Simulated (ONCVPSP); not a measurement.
Transferability test, ONCV potential for actinium

ONCVPSP 4.0.1 input, shortened (lines: element, Z, core and valence counts, functional; n l f; lmax; l rc ep ncon nbas qcut; lloc lpopt rc5 dvloc0; l nproj debl; icmod fcfact rcfact), PBE, scalar-relativistic:

```
  Ac 89.00   13    4        4      upf
    1    0    2.00
    2    0    2.00
    2    1    6.00
    3    0    2.00
    3    1    6.00
    3    2   10.00
    4    0    2.00
    4    1    6.00
    4    2   10.00
    4    3   14.00
    5    0    2.00
    5    1    6.00
    5    2   10.00
    6    0    2.00
    6    1    6.00
    6    2    1.00
    7    0    1.50
    3
    0    3.05    0.00    4    9    4.30
    1    3.00    0.00    3    7    4.20
    2    3.35    0.00    4    8    3.20
    3    2.75    0.03    5    9    4.50
    4    5    2.50    0.00
    0    2    3.60
    1    2    2.90
    2    2    0.70
    3    3    3.20
    1    0.15    0.00
```

In the f channel the program set the typed energies aside and used -0.097, 3.103, 6.303 Ha.

Energies are relative to the spin-unpolarised reference configuration 6s2 6p6 6d1 7s1.5; without spin polarisation the order of configurations can differ from experiment.

```tsv
valence configuration	charge	ΔE all-electron (eV)	error AE − PS (meV)
6s2 6p6 6d1 7s2	0	-2.538	+0.5
6s2 6p6 6d1 7s1	+1	3.721	-1.5
6s2 6p6 6d1 7s0	+2	14.971	-9.5
5f1 6s2 6p6 6d1 7s0	+1	7.689	+117
```

Timing: the ONCVPSP run behind this took 5.3 s of wall time on one thread (processor not recorded).
